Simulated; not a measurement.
Consider the ligand exchange at a B–C bond: `N=CB[SiH3]` + `BO` → `BOB[SiH3]` + `C=N`.

Gas-phase electronic energies from the program, PBE0-D4/def2-TZVP geometries. CCSD(T)/CBS adds triple-zeta CCSD(T) − MP2 to the extrapolated MP2 energy (def2 sets, frozen cores). This one scheme is used for every species. Functionals use def2-TZVPP. One conformer a species, not always the lowest.

CCSD(T)/CBS gives -104.0 kJ/mol.

(1) Another level gave -107.2 kJ/mol. Which?
A. HF/def2-TZVPP
B. BLYP-D4/def2-TZVPP
C. PBE-QIDH/def2-TZVPP
D. CAM-B3LYP-D4/def2-TZVPP

Largest T1 diagnostic among the species: 0.014.

Answers

(1) D. CAM-B3LYP-D4 -107.2, HF/def2-TZVPP -119.8, BLYP-D4 -98.4, PBE-QIDH -102.7 kJ/mol.

From PBE to PBE0 (25 % exact exchange), in def2-TZVPP and without D4, ΔE moves by −5.8 kJ/mol. In def2-TZVPP, CCSD(T) changes the Hartree–Fock value by +15.3 kJ/mol (the triples alone add +2.0 kJ/mol) and MP2 changes it by +14.9 kJ/mol. Leaving LDA and LC-ωPBE aside and taking each functional with its dispersion term where it has one, the values, not all of them listed here, spread over 20.6 kJ/mol, from BHLYP-D4 to revPBE-D4.

CCSD(T)/CBS has its own doubt, a few kJ/mol and more with outer-core shells, so smaller differences from it don't rank the levels.

Wall-clock times of runs on species here (5 to 10 atoms): revPBE-D4/def2-TZVPP single point (4 runs), 0.55 to 4.4 s each; PBE0-D4/def2-TZVP vibrational analysis (4 runs), 11 s to 4 min each. They ran on 2 threads of Arm Neoverse N1 or Arm Neoverse V1 (where recorded). Some hosts were shared, and the program was a development build.
